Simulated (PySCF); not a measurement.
C4H6FO3 (charge -1).
Numbering: `[CH3:1][C@H:2]([CH2:3][F:4])[O:5][C:6](=[O:7])[O-:8]` (hydrogens: H9, H10, H11 on C1; H12 on C2; H13, H14 on C3)

Structure used (GFN2-xTB), in Å, numbered top down from 1:
```
atom  x, y, z in Å
C1    -1.1110   -1.2037   -0.5928
C2    -0.1794   -0.2470    0.1507
C3    -0.5922    1.2128   -0.0802
F4    -1.9162    1.4415    0.2614
O5     1.1224   -0.4254   -0.3096
C6     2.2132    0.0975    0.5638
O7     1.8353    0.6498    1.5839
O8     3.3072   -0.1204    0.0866
H9    -1.0478   -1.0139   -1.6622
H10   -0.8065   -2.2298   -0.4051
H11   -2.1365   -1.0604   -0.2584
H12   -0.2258   -0.4407    1.2359
H13    0.0249    1.8643    0.5417
H14   -0.4883    1.4751   -1.1379
```

The closed-shell SCF was solved with PySCF and density fitting under several settings on one GFN2-xTB geometry (grid level 2 and gas phase unless stated).

```csv
settings,basis functions,SCF cycles,E (Eh),HOMO (eV),LUMO (eV)
PBE0/pcSseg-1,166,14,-481.0703,-1.80,5.37
"PBE0/IGLO-II, damping 0.3 at the start, DIIS from the seventh cycle, start guess atom",212,15,-481.2454,-1.85,5.30
"OLYP/pcSseg-0, IEF-PCM tetrahydrofuran",84,16,-480.4066,-3.88,2.37
"KT2/Sadlej pVTZ, start guess sap",246,20,-489.0614,-0.65,2.47
"PBE0/pcSseg-1, IEF-PCM dichloromethane, grid level 1",166,11,-481.1565,-6.26,2.48
```

**Question.** Estimate the row for these settings: PBE0/6-31G, fitting basis def2-universal-jkfit.

**Answer.** 
```tsv
settings	basis functions	SCF cycles	E (Eh)	HOMO (eV)	LUMO (eV)
PBE0/6-31G, fitting basis def2-universal-jkfit	84	11	-480.9460	-1.53	6.78
```

**Question.** Over all rows, what range does the HOMO–LUMO gap span?

**Answer.** From 3.12 eV (KT2/Sadlej pVTZ, start guess sap) to 8.74 eV (PBE0/pcSseg-1, IEF-PCM dichloromethane, grid level 1). The functional of the narrowest has no exact exchange, that of the widest 25 % exact exchange.

**Question.** Compare two rows with the functional PBE0: PBE0/IGLO-II, damping 0.3 at the start, DIIS from the seventh cycle, start guess atom and PBE0/6-31G, fitting basis def2-universal-jkfit. Which energy is lower, and by how much?

**Answer.** PBE0/IGLO-II, damping 0.3 at the start, DIIS from the seventh cycle, start guess atom (212 functions) lies 0.2994 Eh or 188 kcal/mol below PBE0/6-31G, fitting basis def2-universal-jkfit (84 functions).

Cycle counts include a coarse-grid stage where the run had one. KT2 was designed for NMR shieldings or shifts; total energies of different functionals aren't comparable. One conformer (not necessarily the lowest) at the GFN2-xTB geometry, without vibrations or thermal averaging.

Timing: 6 timed runs behind this (inputs of 14 atoms) took 5.8 to 79 s of wall time each (median 15 s), on one thread of Arm Neoverse V2. For example: TDDFT PBE0/6-31G, 7.7 s; PBE0/pcSseg-1 NMR shielding (2 runs), 10 to 20 s each; PBE0/IGLO-II NMR shielding, 23 s; KT2/Sadlej pVTZ NMR shielding, 79 s. Each time covers all that its run computed. The hosts were shared, so the times are rough.
